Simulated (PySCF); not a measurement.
PySCF input:

```python
from pyscf import gto, scf, dft

mol = gto.M(
    atom='''
    Ge   -0.00516926    0.00502527    0.57294344
    Cl    1.21986904    1.42802193   -0.54084538
    Cl   -1.21013866   -1.43748127   -0.53763638
    ''',
    basis='def2-tzvpd',
    charge=0,
    spin=2,
    verbose=4,
)

mf = dft.UKS(mol, xc='tpssh').density_fit(auxbasis='def2-universal-jkfit')
mf.grids.level = 3
mf.conv_tol = 1e-9
mf.max_cycle = 100
mf.max_memory = 1500
mf.kernel()
if not mf.converged:
    mf = mf.newton()
    mf.kernel(mf.make_rdm1())
for _ in range(2):
    mo, _, stable, _ = mf.stability(return_status=True)
    if stable:
        break
    mf.kernel(mf.make_rdm1(mo, mf.mo_occ))
mf.analyze()
```

Predict the final energy.

-2997.42053 Eh (TPSSh/def2-TZVPD).

This is an excited triplet: at this geometry the singlet lies 2.40 eV lower at RI-MP2/CBS(def2-TZVPPD,def2-QZVPPD)+[CCSD(T)-MP2]/def2-TZVPPD.
